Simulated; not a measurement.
Two isomers of C5H8O2: A = `C=CC(=O)OCC`, B = `C=C(C)C(=O)OC`.

Isolated molecules relaxed with PBE0-D4/def2-TZVP; ΔE leaves out vibrations. CCSD(T)/CBS is the MP2 limit (def2-TZVPP, def2-QZVPP) plus CCSD(T) − MP2 in def2-TZVPP, frozen cores. Functionals use def2-TZVPP. B3LYP here is the variant with VWN-RPA as its local correlation; programs differ in this. One conformer a species, not always the lowest.

A:

Z-matrix (Å, degrees):
```
C
C 1 1.509
O 1 1.433 2 111.4
H 1 1.091 2 111.1 3 -121.5
H 1 1.091 2 111.4 3 116.3
H 2 1.092 1 110.8 3 -56.6
H 2 1.091 1 110.7 3 64.5
H 2 1.093 1 109.7 3 -176.1
C 3 1.340 1 116.3 2 -84.3
C 9 1.479 3 110.5 1 179.5
O 9 1.204 3 124.1 1 -0.7
C 10 1.325 9 120.6 3 179.7
H 10 1.084 9 117.0 3 -0.3
H 12 1.084 10 120.1 9 0.0
H 12 1.083 10 121.6 9 -180.0
```

B:

Z-matrix (Å, degrees):
```
C
C 1 1.494
H 1 1.093 2 111.1
H 1 1.090 2 110.5 3 -120.8
H 1 1.093 2 111.1 3 118.5
C 2 1.491 1 119.0 3 -59.1
C 2 1.330 1 124.0 3 120.9
O 6 1.204 2 125.6 1 -179.7
O 6 1.341 2 111.4 1 0.3
H 7 1.084 2 121.3 1 -0.0
H 7 1.083 2 120.2 1 180.0
C 9 1.422 6 115.1 2 180.0
H 12 1.091 9 110.6 6 60.2
H 12 1.091 9 110.6 6 -60.2
H 12 1.088 9 105.9 6 -180.0
```

Problem. Which isomer does CCSD(T)/CBS put lower? Give the gap. (Best estimate.)

Solution. The calculation gave: A, by 0.1 kcal/mol. So small a gap doesn't settle the order.

Problem. Give E(B) − E(A) in kcal/mol with CCSD/def2-TZVPP, B3LYP, CCSD(T)/def2-TZVPP, B3LYP-D4, B2PLYP, ωB97M-V, r2SCAN-D4. (Best estimate.)

Solution. The calculation gave: CCSD/def2-TZVPP 0.2, B3LYP 0.4, CCSD(T)/def2-TZVPP 0.0, B3LYP-D4 -0.1, B2PLYP 0.2, ωB97M-V -0.1, r2SCAN-D4 -0.3. The order is the other way round with r2SCAN-D4.

Largest T1 diagnostic: 0.014.

In def2-TZVPP, CCSD(T) changes the Hartree–Fock value by −1.1 kcal/mol (the triples alone add −0.2 kcal/mol) and MP2 changes it by −1.8 kcal/mol.

Wall times of runs on species here (15 atoms): PBE0-D4/def2-TZVPP single point (2 runs), 2.4 to 4.8 s each; r2SCAN-D4/def2-TZVPP single point (2 runs), 4 to 5.5 s each; wB97M-V/def2-TZVPP single point (2 runs), 4.4 to 6 s each; B3LYP-D4/def2-TZVPP single point (2 runs), 3.5 to 8 s each; CCSD(T)/def2-TZVPP single point (2 runs), 8.5 to 12 s each; PBE0-D4/def2-TZVP relaxation (2 runs), 18 to 26 s each. They ran on one NVIDIA H100 GPU, with 2 threads of AMD EPYC 7R13. The hosts and some GPUs were shared with other jobs. The program was a development build.
